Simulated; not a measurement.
```yaml
crystal:
  periodic: [false, false, false]
  atoms:
    - {symbol: B, position_ang: [0.824083, 0.675442, -0.633462]}
    - {symbol: B, position_ang: [-0.824050, -0.675487, 0.633438]}
    - {symbol: C, position_ang: [-0.454539, -0.108729, -0.707254]}
    - {symbol: C, position_ang: [0.874083, 0.725442, -0.583462]}
basis:
  gaussian: {orbitals: def2-TZVPP, fitting: {mean_field: cc-pVTZ-jkfit}}
total_charge: 1
magnetization: {spin_polarized: true, initial_magnetization: 1}
hamiltonian: {xc: {name: HSE06}, dispersion: d4}
scf: {lower_state_search: full}
output: {forces: true}
```

```sh
$ dft run in.yaml --threads 4 --pin off --events-out ev --progress --plain --max-ram 3916MiB
```

Shortened log:

```
Functional definition: HSE06
316 factors; integrals over basis functions are off by at most 3.5e-1 eV
316 factors; integrals over basis functions are off by at most 1.8e-7 eV
mean field evaluation 1: about -221.1106 eV, gradient 1.1e2 eV
mean field evaluation 2: about -220.5660 eV, gradient 1.1e2 eV
mean field evaluation 4: about -248.0983 eV, gradient 4.6e1 eV
mean field evaluation 8: about -265.1757 eV, gradient 8.5e0 eV
mean field evaluation 16: about -266.3090 eV, gradient 1.3e0 eV
mean field evaluation 32: about -265.7777 eV, gradient 6.7e0 eV
mean field evaluation 64: about -266.4643 eV, gradient 5.7e-2 eV
mean field evaluation 96: about -232.3618 eV, gradient 9.8e1 eV
mean field evaluation 128: about -266.3468 eV, gradient 3.9e0 eV
mean field evaluation 160: about -266.3484 eV, gradient 3.8e0 eV
mean field evaluation 192: about -266.9918 eV, gradient 1.2e-1 eV
mean field evaluation 224: about -266.1771 eV, gradient 9.0e-1 eV
mean field -266.48152579 eV, -9.7930154452 hartree, gradient 7.7e-6 eV, S^2 1.751907; 13 other end points of the search recorded, 0 dependent functions left out
reference -266.48156170 eV, -9.7930167647 hartree; 11, 10 occupied and 113, 114 virtual orbitals, 316 factors
Total energy: -266.54147675 eV, -9.7952186022 hartree
Atom 0 at     0.824083     0.675442    -0.633462 Å, force -29074.246900 -29072.690784 -29068.688094 eV/Å
Atom 1 at    -0.824050    -0.675487     0.633438 Å, force    -0.486575    -0.007477    -1.367736 eV/Å
Atom 2 at    -0.454539    -0.108729    -0.707254 Å, force   -11.928163    -8.051119     0.873204 eV/Å
Atom 3 at     0.874083     0.725442    -0.583462 Å, force 29086.661638 29080.749380 29069.182626 eV/Å
Dipole moment:     0.346522     0.209850     0.325176 e Å
```

In this input one atom was put on top of another. The run converged. The result belongs to that input, not to the species as meant.

HSE06 is defined as in plane-wave codes, on full-range PBE exchange. The charge 1 doublet is spin-contaminated (final ⟨S²⟩ up to 1.75, 0.75 for a pure state).

The calculation behind this (4 atoms in its input) took 14 s on 4 threads of Arm Neoverse V1. The host was shared, and the program was a development build.
